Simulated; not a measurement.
Born–Oppenheimer molecular dynamics of BF3 + H2 (6 atoms, charge 0, multiplicity 1). It starts from a relaxed structure.

Method: RKS PBE0/def2-SVP.

```json
{
 "ensemble": "NVT, Langevin thermostat",
 "time step": "0.5 fs",
 "steps asked": "100",
 "set temperature": "300 K",
 "friction": "0.005 /fs",
 "seed": "179697"
}
```

First frame:

```xyz
6
Properties=species:S:1:pos:R:3
H 0.146 -0.344 -1.846
H -0.491 0.069 -1.818
F 1.382 -0.025 0.736
B 0.086 0.068 0.910
F -0.616 -1.003 1.194
F -0.507 1.235 0.823
```

**Question.** What does the run give?

**Answer.** All steps were run.

```yaml
steps_done: 100
time_covered: 50 fs
mean_temperature_over_the_second_half: 179 K
spread_of_the_potential_energy_over_the_second_half: 5.4 meV per atom
mean_potential_energy_of_the_second_half_above_the_start: 13.4 meV per atom
```

The mean temperature of the second half is 40 % below the set value. A run of 0.05 ps of so small a system gives no equilibrium averages.

**Question.** What happens to the structure?

**Answer.** The same pairs are bonded in the first frame and the last. Pairs count as bonded within 1.25 times the sum of covalent radii (0.12 Å more for H–H). This is one draw of velocities; another would differ in detail.

**Question.** How do temperature and energy run in time?

**Answer.** 
```json
{"time (fs)": "0.0", "T (K)": "250", "potential energy less start (eV)": "0.000"}
{"time (fs)": "1.5", "T (K)": "173", "potential energy less start (eV)": "0.051"}
{"time (fs)": "3.0", "T (K)": "159", "potential energy less start (eV)": "0.048"}
{"time (fs)": "4.5", "T (K)": "180", "potential energy less start (eV)": "0.033"}
{"time (fs)": "6.0", "T (K)": "108", "potential energy less start (eV)": "0.096"}
{"time (fs)": "7.5", "T (K)": "169", "potential energy less start (eV)": "0.047"}
{"time (fs)": "9.0", "T (K)": "106", "potential energy less start (eV)": "0.104"}
{"time (fs)": "10.5", "T (K)": "97", "potential energy less start (eV)": "0.102"}
{"time (fs)": "12.0", "T (K)": "119", "potential energy less start (eV)": "0.066"}
{"time (fs)": "13.5", "T (K)": "76", "potential energy less start (eV)": "0.110"}
{"time (fs)": "15.0", "T (K)": "146", "potential energy less start (eV)": "0.056"}
{"time (fs)": "16.5", "T (K)": "107", "potential energy less start (eV)": "0.093"}
{"time (fs)": "18.0", "T (K)": "126", "potential energy less start (eV)": "0.075"}
{"time (fs)": "19.5", "T (K)": "133", "potential energy less start (eV)": "0.063"}
{"time (fs)": "21.0", "T (K)": "78", "potential energy less start (eV)": "0.115"}
{"time (fs)": "22.5", "T (K)": "149", "potential energy less start (eV)": "0.070"}
{"time (fs)": "24.0", "T (K)": "69", "potential energy less start (eV)": "0.135"}
{"time (fs)": "25.5", "T (K)": "112", "potential energy less start (eV)": "0.110"}
{"time (fs)": "27.0", "T (K)": "174", "potential energy less start (eV)": "0.075"}
{"time (fs)": "28.5", "T (K)": "137", "potential energy less start (eV)": "0.100"}
{"time (fs)": "30.0", "T (K)": "208", "potential energy less start (eV)": "0.046"}
{"time (fs)": "31.5", "T (K)": "153", "potential energy less start (eV)": "0.092"}
{"time (fs)": "33.0", "T (K)": "218", "potential energy less start (eV)": "0.049"}
{"time (fs)": "34.5", "T (K)": "243", "potential energy less start (eV)": "0.041"}
{"time (fs)": "36.0", "T (K)": "206", "potential energy less start (eV)": "0.075"}
{"time (fs)": "37.5", "T (K)": "280", "potential energy less start (eV)": "0.019"}
{"time (fs)": "39.0", "T (K)": "164", "potential energy less start (eV)": "0.098"}
{"time (fs)": "40.5", "T (K)": "194", "potential energy less start (eV)": "0.066"}
{"time (fs)": "42.0", "T (K)": "218", "potential energy less start (eV)": "0.060"}
{"time (fs)": "43.5", "T (K)": "136", "potential energy less start (eV)": "0.108"}
{"time (fs)": "45.0", "T (K)": "199", "potential energy less start (eV)": "0.068"}
{"time (fs)": "46.5", "T (K)": "90", "potential energy less start (eV)": "0.148"}
{"time (fs)": "48.0", "T (K)": "144", "potential energy less start (eV)": "0.116"}
{"time (fs)": "49.5", "T (K)": "185", "potential energy less start (eV)": "0.090"}
```

Run time: 3.1 min on 1 thread of Intel(R) Xeon(R) Platinum 8259CL CPU @ 2.50GHz (Skylake/Cascade Lake), with other jobs on the host, peak memory 0.13 GiB.
